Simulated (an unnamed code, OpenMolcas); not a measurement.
**OpenMolcas → the unnamed code**

OpenMolcas 26.06 runs this on CH2NOSn (SMILES O=C=[N][SnH2]):

job.input:
```
&GATEWAY
 BasLib
 $CurrDir
 Coord
 6
 angstrom
 O        1.570300      -2.129800       1.227400
 C        1.069400      -1.201300       0.724700
 N        0.608600      -0.217300       0.215700
 Sn      -1.068500       0.526400      -0.649600
 H       -0.474600       1.299100      -2.067100
 H       -1.663100       1.659000       0.502600
 Basis
 def2-SVP
 Group
 NoSym

&SEWARD
 GridInput
 Grid=UltraFine
 End of Grid

&SCF
 UHF
 Spin
 2
 KSDFT
 2
 1.0 MGGA_X_R2SCAN
 1.0 MGGA_C_R2SCAN
 Thresholds
 1e-10 1e-07 1e-07 1e-05
 PrOrbitals
 1 2
```

```bash
$ export MOLCAS_MEM=1860
$ pymolcas job.input > job.log
```

(Basis files named in the input come from the Basis Set Exchange and aren't shown.)

The shape is that of a PBE0-D4/def2-TZVP optimisation.

It gives a total energy of -383.419657 Eh.

Problem. Translate the job to the unnamed code as an input file of the program's own.

Solution. For example:

run.yaml:
```yaml
crystal:
  periodic: [false, false, false]
  atoms:
    - {symbol: O, position_ang: [1.570300, -2.129800, 1.227400]}
    - {symbol: C, position_ang: [1.069400, -1.201300, 0.724700]}
    - {symbol: "N", position_ang: [0.608600, -0.217300, 0.215700]}
    - {symbol: Sn, position_ang: [-1.068500, 0.526400, -0.649600]}
    - {symbol: H, position_ang: [-0.474600, 1.299100, -2.067100]}
    - {symbol: H, position_ang: [-1.663100, 1.659000, 0.502600]}
basis:
  gaussian:
    orbitals: def2-SVP
magnetization:
  spin_polarized: true
  initial_magnetization: 1
hamiltonian:
  xc: r2scan
accuracy: high
output: {orbitals: {seedname: orbitals}}
```

```bash
$ dft run run.yaml --threads 1 --pin off --max-ram 3480MiB --events-out events.jsonl --progress --plain --runs-dir runs
```

Its energy is -383.419730 Eh, 0.073 mEh from the first; the programs' integration grids differ.

Wall-clock times with 6 atoms in the input: unnamed code, 21 s on one thread of Arm Neoverse V1. The hosts were shared with other jobs. The unnamed code was a development build.
